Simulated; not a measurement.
Reactions of `C[S][Ge][Cl]`.

Gas-phase electronic energies from the program, PBE0-D4/def2-TZVP geometries. CCSD(T)/CBS adds triple-zeta CCSD(T) − MP2 to the extrapolated MP2 energy (def2 sets, frozen cores). This one scheme is used for every species, atoms too. Functionals use def2-TZVPP. No spin–orbit coupling; open shells (•) take unrestricted orbitals. Spin–orbit coupling would lower the free atoms: a little for C, Cl, S; clearly for Ge. Elements past krypton have def2 core potentials. Bonds to Br, Ge, Sn are less sure, by a few kJ/mol each and by 10 to 20 or more in all where they break to atoms, as the def2 sets lack core-valence functions. Scalar relativity is left out up to krypton. One conformer a species, not always the lowest.

```tsv
reaction	PBE-D4 (kJ/mol)	CCSD(T)/CBS(def2) (kJ/mol)
`C[S][Ge][Cl]` + `C[SiH2]O` → `[CH3][Ge][Cl]` + `CS[SiH2]O`	60	50
`C[S][Ge][Cl]` + `CC(C)(C)O` → `CC(C)(C)[O][Ge][Cl]` + CH₃SH	17	7
`C[S][Ge][Cl]` + `C[S][SnH2][CH3]` → `C[S][Ge][S]C` + `[CH3][SnH2][Cl]`	-18	-21
`C[S][Ge][Cl]` + CH₃SH → `C[S][Ge][S]C` + HCl	18	16
`C[S][Ge][Cl]` + HBr → `[Cl][Ge][Br]` + CH₃SH	-23	-26
`C[S][Ge][Cl]` → C• + Cl• + Ge• + 3 H• + S•	2394	2330
```

Largest T1 diagnostic: 0.014, for `C[S][Ge][S]C`.

Wall times of runs on species here: PBE0-D4/def2-TZVP vibrational analysis (12 runs), 1.5 s to 3 min each. They ran on 2 to 4 threads of various AMD EPYC, Arm Neoverse and Intel Xeon processors (where recorded), plus one NVIDIA H100 GPU for 2 of the runs. Some shared hosts and GPUs; development build.
